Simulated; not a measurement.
A geometry optimisation was started from the structure below. [SnI3]−, start shape: trigonal planar.

```xyz
4

Sn     0.0000     0.0000     0.0000
I      2.7379     0.0000     0.0000
I     -1.3689     2.3711     0.0000
I     -1.3689    -2.3711     0.0000
```
Charge -1, spin multiplicity 1.

Question: Where does a relaxation with PBE-D3(BJ)/def2-TZVPD with def2 ECPs, restricted take it?

Answer: After 4 energy evaluations the energy has fallen by 0.66 eV and the intended bonds are there, in a shape that is trigonal planar. The end point (D3h): first-order saddle, 68i cm⁻¹. The lowest imaginary mode moves mainly Sn1. The symmetry of the start probably held the run here.
Displaced along the imaginary mode, the structure relaxes by a further 0.61 eV and now the bonds are those of the previous point, in a shape that is pyramidal, angles summing to 299° (now against before: I–Sn 2.89 against 3.00 Å; sorted bond angles differing by up to 20°). The end point (C3v): minimum.

Final distances Sn1–I2 2.888 Å, Sn1–I3 2.888 Å, Sn1–I4 2.888 Å; angles at Sn1 100, 100, 100°.

Bonds are judged by distance (1.2 times the sum of covalent radii, 1.32 for bridging hydrogen, 1.5 where pieces are held stiffly; atoms across a flat four-ring of two O, N, S or halogen bridges, and doubly bridged s-block atoms, are not joined).
